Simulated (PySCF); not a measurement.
Precursor series Mo F-CH3. All species are isolated molecules in the gas phase. One relaxed conformer stands for each flexible species; it need not be the lowest. In the def2 sets, heavy atoms carry core potentials. All members: neutral, multiplicity 1. Level: TPSSh-D3(BJ)/def2-TZVP // BP86-D3(BJ)/def2-SVP (PySCF), beside PBE-D3(BJ)/def2-TZVP // BP86-D3(BJ)/def2-SVP (PySCF) at the same geometries.  Orbital energies are measured against the vacuum level.

| species | LUMO, PBE (eV) | LUMO, TPSSh-D3(BJ) (eV) |
|---|---|---|
| [Mo(F)6] | -6.35 | -6.25 |
| [Mo(F)5(CH3)] | -5.69 | -5.42 |
| [Mo(F)4(CH3)2] | -5.11 | -4.75 |
| [Mo(F)3(CH3)3] | -4.38 | withheld |
| [Mo(F)(CH3)5] | -3.50 | -3.02 |
| [Mo(CH3)6] | -3.04 | -2.60 |

Question: Fit y = a + b·x, y being the LUMO at the first level, to the 5 complete rows by least squares, with x = the PBE value in eV. Give a, b and the rms residual, and predict the withheld value.

Answer: Means of the 5 rows: x̄ = -4.738, ȳ = -4.408 eV. Σ(x − x̄)² = 8.0591 and Σ(x − x̄)(y − ȳ) = 8.8483, so b = 1.098 and a = ȳ − b·x̄ = 0.794 eV. The rms residual is 0.054 eV. At x = -4.38 the line gives -4.02 eV. The run for [Mo(F)3(CH3)3] gave -3.96 eV, so the line is off by 0.06 eV, within twice the rms residual.

Codes: PySCF.
